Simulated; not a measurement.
Input (FCI/6-31G):

Input:
```yaml
crystal:
  periodic: [false, false, false]
  atoms:
    - {symbol: Al, position_ang: [-0.01661298, -0.05401207, -0.05441973]}
    - {symbol: H, position_ang: [0.61015758, 0.25512337, 1.46491578]}
    - {symbol: H, position_ang: [-0.05068770, 1.56382298, 0.36775930]}
    - {symbol: H, position_ang: [-0.34350110, -1.11678946, -1.12521856]}
basis:
  gaussian:
    orbitals: 6-31G
total_charge: 1
magnetization: {spin_polarized: true, initial_magnetization: 1}
correlation: {method: fci, electrons: outside_noble_gas}
```

End of the output:

```
integrals: 0.00 GiB planned
399 factors; integrals over basis functions are off by at most 6.5e-8 eV
mean field: 0.05 GiB planned
mean field evaluation 1: about -6618.1463 eV, gradient 5.3e0 eV
mean field evaluation 2: about -6618.1485 eV, gradient 5.3e0 eV
mean field evaluation 4: about -6618.5726 eV, gradient 7.8e-1 eV
mean field evaluation 8: about -6618.5922 eV, gradient 2.8e-3 eV
mean field -6618.59224856 eV, -243.2287788917 hartree, gradient 2.2e-6 eV, S^2 0.792382; 0 other end points of the search recorded, 0 dependent functions left out
5 core orbitals not correlated
reference -6618.36168585 eV, -243.2203058682 hartree; 3, 2 occupied and 11, 12 virtual orbitals, 399 factors
configuration interaction: 0.02 GiB planned
state -6620.00061433 eV, -243.2805353792 hartree
Total energy: -6620.00061433 eV, -243.2805353792 hartree
```
